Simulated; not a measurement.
The gradient vanishes at this geometry of GaHCl2.

```xyz
4

Ga     0.1867     0.0000     0.0000
H      1.7408     0.0000     0.0000
Cl    -0.9637     1.8104     0.0000
Cl    -0.9637    -1.8104     0.0000
```
Charge 0, spin multiplicity 1.

**Question.** A frequency calculation with PBE-D3(BJ)/def2-TZVP, restricted follows. What does it show?

**Answer.** Minimum. Vibrational wavenumbers (cm⁻¹): 129, 397, 423, 427, 577, 1995. The finite-difference Hessian keeps the D3 coordination weights fixed.
